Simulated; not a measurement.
Neutral darmstadtium, 110 electrons, occupied as [Hg] 5f14 6p4 6d9 7s1 7d2 (a chosen configuration; the ground configuration is not known).

Method: scalar-relativistic Kohn-Sham, LDA (Slater exchange, Perdew-Wang correlation), spin-unpolarised, spherical densities, point nucleus; computed with a radial shooting solver on a logarithmic mesh with Libxc functionals.

Energy parts (hartree):
total: -44775.5168
kinetic: 59277.9567
electron-nucleus: -119369.8480
Hartree: 15955.2354
exchange-correlation: -638.8609

Orbitals (lengths in bohr, moments of r in powers of bohr; r(max) is where P^2 peaks; r(90%) holds 90 % of the orbital's charge):
orbital  occ.  eigenvalue (hartree)       <r^4>  r(90%)    r(max)      <r^2>
1s          2             -6766.157   6.844e-08  0.0192  0.005471  0.0001481
2s          2             -1365.876   8.449e-06  0.0671   0.03533   0.002162
2p          6             -1032.490  0.00001011  0.0701   0.03266   0.002234
3s          2             -364.2605   0.0003014   0.163    0.1022    0.01408
3p          6             -275.2803   0.0004426   0.180    0.1106    0.01681
3d         10             -220.6261   0.0003553   0.171   0.09152    0.01432
4s          2             -103.2052    0.005664   0.338    0.2266    0.06305
4p          6             -74.47058    0.009163   0.382    0.2533    0.07966
4d         10             -53.67756     0.01115   0.402    0.2560    0.08590
4f         14             -34.05695     0.01028   0.396    0.2159    0.07809
5s          2             -26.63343     0.08310   0.658    0.4526     0.2448
5p          6             -17.11992      0.1527   0.767    0.5186     0.3293
5d         10              -9.61627      0.2665   0.884    0.5715     0.4262
5f         14              -2.73541      0.7178    1.13    0.6394     0.6509
6s          2              -5.06617       1.500    1.36    0.9046      1.035
6p          4              -2.55646       3.846    1.72     1.100      1.630
6d          9              -0.70916       18.23    2.54     1.431      3.337
7s          1              -0.68179       53.16    3.32     2.059      6.005
7d          2              -0.04479        5340    10.6     5.925      57.25

The highest occupied level is 7d at -1.219 eV. The density falls to 0.001 e/bohr^3 at r = 5.06 bohr.

The calculation behind this took 0.23 s (wall time) on one thread (processor not recorded).
